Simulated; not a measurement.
A set of 12 reactions (ligand exchange), with CCSD(T)/CBS values in kJ/mol:

```csv
reaction,ΔE
`N[SiH2][SbH][OH]` + `O[SiH3]` → `N[SiH2]O[SiH3]` + `[OH][SbH2]`,-100.0
`O[SiH2]O[SiH](Cl)Cl` + `O[Si](O)(O)S` → `O[SiH2]S[Si](O)(O)O` + `O[SiH](Cl)Cl`,49.2
`N=C(O)[SiH2][SiH3]` + `BNC=C` → `BN(C=C)[SiH2][SiH3]` + `N=CO`,-39.0
`[AlH2][Se][SiH3]` + `O=C(O)O` → `O=C(O)O[SiH3]` + `[AlH2][SeH]`,-16.1
`B[Si](F)(F)[SiH3]` + `NB(O)Cl` → `BOB(N)Cl` + `F[SiH](F)[SiH3]`,-149.6
`N[C](=O)[GeH2][OH]` + `N[SiH](O)Cl` → `[OH][GeH2][NH][SiH](O)Cl` + `NC=O`,-51.5
`[F][Al]([SH])[Br]` + H–F → `[F][Al]([F])[SH]` + HBr,-17.9
`BC(F)C[SiH3]` + `BN[SiH2]Cl` → `BN([SiH3])[SiH2]Cl` + `BC(C)F`,-48.4
`C[Se][In]([F])[F]` + H₂Se → `[F][In]([F])[SeH]` + `C[SeH]`,0.1
`C[SiH](O)F` + `N[SiH2]F` → `O[SiH](F)N[SiH2]F` + CH₄,-76.1
`CSBCl` + `OCS` → `SCOBCl` + CH₃SH,-57.4
`[SiH3]C[Se][SiH3]` + `ClB[SeH]` → `[SiH3][Se]BCl` + `[SiH3]C[SeH]`,0.9
```

Isolated molecules relaxed with PBE0-D4/def2-TZVP; ΔE leaves out vibrations. CBS: MP2 limit from def2 TZ/QZ plus the TZ coupled-cluster correction, frozen cores. This one scheme is used for every species. Functionals use def2-TZVPP. B3LYP here is the variant with VWN-RPA as its local correlation; programs differ in this. def2 core potentials past Kr. For Br, Ge, In, Sb, Se outer-core shells are correlated without core-valence functions, which leaves a few kJ/mol of doubt a bond. Scalar relativity is left out up to krypton. Each species was taken in one conformer, which may not be the lowest.

Give the mean, mean absolute and largest difference (level minus CCSD(T)/CBS, kJ/mol) for: PBE-D4, r2SCAN-D4, PBE0-D4, B3LYP-D4, ωB97X-V, r2SCAN, PBE0, HF/def2-TZVPP, MP2/def2-TZVPP, SCS-MP2/def2-TZVPP, CCSD(T)/def2-TZVPP, HF/def2-QZVPP, MP2/def2-QZVPP, HF/CBS(def2). (An estimate is asked.)

The program gave:
```
             level  mean  mean absolute  largest
            PBE-D4   6.5            9.8    -19.9
         r2SCAN-D4   1.4            3.7     -8.5
           PBE0-D4   4.2            6.7    -13.6
          B3LYP-D4  -0.9            2.5     -7.5
           ωB97X-V  -0.5            2.7     -5.1
            r2SCAN   1.7            4.2     10.3
              PBE0   5.0            7.3     12.8
     HF/def2-TZVPP  -6.8           12.3    -30.2
    MP2/def2-TZVPP  -2.4            2.4     -7.0
SCS-MP2/def2-TZVPP  -3.9            5.0    -11.7
CCSD(T)/def2-TZVPP  -2.0            2.4     -7.2
     HF/def2-QZVPP  -7.7           13.5    -32.4
    MP2/def2-QZVPP  -1.5            2.4     -7.0
      HF/CBS(def2)  -7.8           13.7     32.7
```

The largest T1 diagnostic in the set is 0.016, for `NC=O` (customary mark 0.02).

CCSD(T)/CBS is a level of theory with its own doubt, and the functionals carry their triple-zeta basis error, so these figures describe this set and don't rank the functionals.

Wall times of runs on species here (2 to 16 atoms): PBE-D4/def2-TZVPP single point (48 runs), 0.2 to 13 s each on 2 to 4 threads, plus one NVIDIA H100 GPU for 5 of the runs; r2SCAN-D4/def2-TZVPP single point (48 runs), 0.5 to 26 s each on 2 to 4 threads, plus one NVIDIA H100 GPU for 5 of the runs; MP2/def2-QZVPP single point (38 runs), 3.3 to 52 s each on 2 to 4 threads, plus one NVIDIA H100 GPU for 5 of the runs; PBE0-D4/def2-TZVP vibrational analysis (37 runs), 1.2 s to 5.4 min each on 2 to 4 threads, plus one NVIDIA H100 GPU for one of the runs. They ran on various AMD EPYC, Arm Neoverse and Intel Xeon processors (where recorded). Some hosts and some GPUs were shared, and the program was a development build.
